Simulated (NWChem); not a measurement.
System meant: BH2OF3; SMILES of its parts FB(F)F.O

Here is an NWChem input.

```
start job
memory heap 200 mb stack 900 mb global 1100 mb
geometry units angstroms noautosym nocenter noautoz
  B     -0.001054     0.261151     0.028487
  F      1.095023     0.301950     0.821903
  F     -1.193948     0.315686     0.665376
  F      0.084524     0.898181    -1.144309
  O      0.017155    -1.431283    -0.422418
  H     -0.769117    -1.823765    -0.015853
  H      0.784606    -1.820930     0.021098
end
basis spherical
  * library def2-svp
end
dft
  xc m06-2x
  iterations 150
end
property
  shielding
end
task dft property
```

End of the output:

```
 Vector   24  Occ=0.000000D+00  E= 1.855388D-01
              MO Center= -1.4D-02,  1.1D+00,  3.1D-01, r^2= 3.5D+00
   Bfn.  Coefficient  Atom+Function         Bfn.  Coefficient  Atom+Function
  ----- ------------  ---------------      ----- ------------  ---------------
     3      1.769363  1 B  s                 17     -0.475969  2 F  s
    31     -0.473924  3 F  s                 45     -0.462102  4 F  s
     8      0.455520  1 B  py                 2     -0.402287  1 B  s
    72     -0.254281  6 H  s                 77     -0.249789  7 H  s
     5     -0.234071  1 B  py                 9      0.189609  1 B  pz

 center of mass
 --------------
 x =   0.00010552 y =   0.11219342 z =   0.00171917

 moments of inertia (a.u.)
 ------------------
         385.125769251072          -0.503434612532          -0.289229433087
          -0.503434612532         357.841814626362           3.866688071167
          -0.289229433087           3.866688071167         393.103785844113

     Multipole analysis of the density
     ---------------------------------

     L   x y z        total         alpha         beta         nuclear
     -   - - -        -----         -----         ----         -------
     0   0 0 0     -0.000000    -21.000000    -21.000000     42.000000

     1   1 0 0      0.004259     -0.014736     -0.014736      0.033732
     1   0 1 0     -1.865829     -0.794160     -0.794160     -0.277508
     1   0 0 1      0.204544      0.239215      0.239215     -0.273886

     2   2 0 0    -19.850267    -54.376119    -54.376119     88.901971
     2   1 1 0     -0.022312     -0.087928     -0.087928      0.153545
     2   1 0 1      0.048703     -0.065523     -0.065523      0.179748
     2   0 2 0    -13.993298    -64.757753    -64.757753    115.522207
     2   0 1 1     -0.663594      0.135422      0.135422     -0.934437
     2   0 0 2    -22.094449    -52.617065    -52.617065     83.139682

          -----------------------------------------
          Chemical Shielding Tensors (GIAO, in ppm)
          -----------------------------------------

 ------------------------------------------------------------------------
  xm06: d2 not coded                    0
 ------------------------------------------------------------------------
 ------------------------------------------------------------------------
  current input line :
    22: task dft property
 ------------------------------------------------------------------------
 ------------------------------------------------------------------------
 This error has not yet been assigned to a category
 ------------------------------------------------------------------------
 For more information see the NWChem manual at https://nwchemgit.github.io

0: xm06: d2 not coded:Received an Error in Communication
```

Question: Find the fault in this run and fix the input.

Answer: The run crashed. Cause: this functional's second derivatives, which shieldings need, aren't coded here; the fix takes a hybrid GGA instead. This input runs:
```
start job
memory heap 200 mb stack 900 mb global 1100 mb
geometry units angstroms noautosym nocenter noautoz
  B     -0.001054     0.261151     0.028487
  F      1.095023     0.301950     0.821903
  F     -1.193948     0.315686     0.665376
  F      0.084524     0.898181    -1.144309
  O      0.017155    -1.431283    -0.422418
  H     -0.769117    -1.823765    -0.015853
  H      0.784606    -1.820930     0.021098
end
basis spherical
  B library def2-svp
  F library def2-svp
  O library def2-svp
  H library def2-svp
end
dft
  xc pbe0
  iterations 150
end
property
  shielding
end
task dft property
```
It converges to -400.29727 Ha (PBE0/def2-SVP, GIAO).
